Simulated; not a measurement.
Values are calculated unless marked as measured or tabulated.
Charge is removed step by step from the 6p3/2 level of the hassium ion Hs2+, starting from [Hg] 5f14 6p(1/2: 2, 3/2: 4) 6d5 7s1. Code: a radial shooting solver on a logarithmic mesh with Libxc functionals. Model: Dirac Kohn-Sham, BLYP, spin-unpolarised, spherical densities, point nucleus; open shells fill j = l - 1/2 first.

| removed (e) | E - E(0) (eV) | eigenvalue (eV) | E minus straight line (eV) |
|---|---|---|---|
| 0 | 0.000 | -58.980 | 0.000 |
| 0.25 | 15.158 | -62.297 | -1.271 |
| 0.5 | 31.154 | -65.679 | -1.705 |
| 0.75 | 48.003 | -69.121 | -1.286 |
| 1 | 65.719 | -72.618 | 0.000 |

Removing the whole electron costs 65.719 eV by Delta-SCF, against 58.980 eV from minus the eigenvalue at the starting occupation. Slater's transition state (half an electron removed) gives 65.679 eV. Integrating minus the eigenvalue over the occupation (Janak's theorem) gives 65.719 eV. The mean slope of the eigenvalue, de/dn, is 13.6 eV per electron.

Run times: 5 timed runs behind this needed 0.33 to 0.38 s of wall time each (median 0.37 s), on one thread (processor not recorded).
